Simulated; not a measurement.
Results of a calculation; reference values are marked as such.
Question: The americium ion Am65+, 30 electrons, occupied as [Ar] 3d10 4s2 (the NIST ground configuration). Code: a radial shooting solver on a logarithmic mesh with Libxc functionals. Model: Dirac Kohn-Sham, exchange-only PBE, spin-unpolarised, spherical densities, finite nucleus; Fermi nuclear charge, rms radius 5.9048 fm. Some entries of the table are withheld. Estimate them.

| orbital | occ. | eigenvalue (hartree) | <r> (bohr) |
|---|---|---|---|
| 1s1/2 | 2 | -4751.319 | 0.01302 |
| 2s1/2 | 2 | -1020.618 | 0.05367 |
| 2p1/2 | 2 | -992.4504 | 0.04322 |
| 2p3/2 | 4 | -826.3976 | 0.05380 |
| 3s1/2 | 2 | (1) | 0.1376 |
| 3p1/2 | 2 | -352.3489 | (2) |
| 3p3/2 | 4 | -311.9991 | (3) |
| 3d3/2 | 4 | -292.7270 | 0.1255 |
| 3d5/2 | 6 | -284.5225 | 0.1307 |
| 4s1/2 | 2 | (4) | 0.2714 |

Answer: 
(1) 3s1/2 eigenvalue (hartree): -364.9311
(2) 3p1/2 <r> (bohr): 0.1287
(3) 3p3/2 <r> (bohr): 0.1463
(4) 4s1/2 eigenvalue (hartree): -181.5406

Cost: the calculation behind this took 0.07 s of wall time on one thread (processor not recorded).
